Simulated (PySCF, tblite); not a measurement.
Parent: `[CH2:1]=[CH:2][CH2:3][P@H+:4]([CH3:5])[CH2:6][CH2:7][CH2:8][OH:9]` (charge +1) with C1–C2–C3–P4 80°, C2–C3–P4–C5 -174°, C3–P4–C6–C7 -158°, P4–C6–C7–C8 -43°, C6–C7–C8–O9 56°, [C7H16OP]+.

The geometries are computed with GFN2-xTB (gas phase). One conformer each, not checked by frequencies here.

| coordinate of the parent | value |
| --- | --- |
| C1=C2 | 1.321 Å |
| C2–C3 | 1.504 Å |
| C3–P4 | 1.832 Å |
| P4–C5 | 1.808 Å |
| P4–C6 | 1.831 Å |
| C6–C7 | 1.526 Å |
| C7–C8 | 1.525 Å |
| C8–O9 | 1.419 Å |
| C1–C2–C3 | 123.0° |
| C2–C3–P4 | 110.1° |
| C3–P4–C5 | 104.0° |
| C3–P4–C6 | 103.6° |
| C5–P4–C6 | 116.1° |
| P4–C6–C7 | 116.6° |
| C6–C7–C8 | 109.4° |
| C7–C8–O9 | 108.0° |

Question: How does the shared frame change in `[CH:1]#[C:2][P@@H+:3]([CH3:4])[CH2:5][CH:6]=[CH2:7]` (charge +1) with C2–P3–C5–C6 174°, P3–C5–C6–C7 115°, [C6H10P]+? Atoms pair as C2 = C1, C3 = C2, P4 = P3, C5 = C4, C6 = C5, C7 = C6, C8 = C7 (parent first).

Answer: 
```csv
parent,relative,value in the relative,change
C2–C3,C1≡C2,1.203 Å,-0.301
C3–P4,C2–P3,1.741 Å,-0.091
P4–C5,P3–C4,1.802 Å,-0.006
P4–C6,P3–C5,1.820 Å,-0.011
C6–C7,C5–C6,1.505 Å,-0.021
C7–C8,C6=C7,1.320 Å,-0.205
C2–C3–P4,C1–C2–P3,178.5°,+68.4
C3–P4–C5,C2–P3–C4,110.7°,+6.7
C3–P4–C6,C2–P3–C5,110.7°,+7.1
C5–P4–C6,C4–P3–C5,111.7°,-4.4
P4–C6–C7,P3–C5–C6,109.4°,-7.2
C6–C7–C8,C5–C6–C7,123.7°,+14.3
```

Of the parent's bonds, C2–C3 changes most (-0.301 Å). Point group C1 → C1.

Question: How does the shared frame change in `[CH2:1]=[CH:2][CH2:3][P@H+:4]([CH3:5])[C:6](=[CH2:7])[CH3:8]` (charge +1) with C1–C2–C3–P4 114°, C2–C3–P4–C5 -62°, C3–P4–C6–C7 -128°, [C7H14P]+? Atoms pair as C1 = C1, C2 = C2, C3 = C3, P4 = P4, C5 = C5, C6 = C6, C7 = C7 (parent first).

Answer: 
| parent | relative | value in the relative | change |
| --- | --- | --- | --- |
| C1=C2 | C1=C2 | 1.320 Å | -0.001 |
| C2–C3 | C2–C3 | 1.504 Å | 0.000 |
| C3–P4 | C3–P4 | 1.821 Å | -0.011 |
| P4–C5 | P4–C5 | 1.806 Å | -0.002 |
| P4–C6 | P4–C6 | 1.809 Å | -0.022 |
| C6–C7 | C6=C7 | 1.328 Å | -0.198 |
| C1–C2–C3 | C1–C2–C3 | 123.7° | +0.7 |
| C2–C3–P4 | C2–C3–P4 | 109.1° | -1.0 |
| C3–P4–C5 | C3–P4–C5 | 109.2° | +5.2 |
| C3–P4–C6 | C3–P4–C6 | 113.5° | +9.9 |
| C5–P4–C6 | C5–P4–C6 | 112.0° | -4.1 |
| P4–C6–C7 | P4–C6–C7 | 119.0° | +2.4 |

Of the parent's bonds, C6–C7 changes most (-0.198 Å). Bonds of the relative outside the shared frame: C6–C8 1.494 Å. Point group C1 → C1.

Time and hardware: 3 timed runs behind this (inputs of 17 to 25 atoms) took 0.61 to 39 s of wall time each, on one thread of Intel Xeon Platinum 8259CL or Intel Xeon Platinum 8488C (where recorded). Some hosts were shared, so the times are rough.
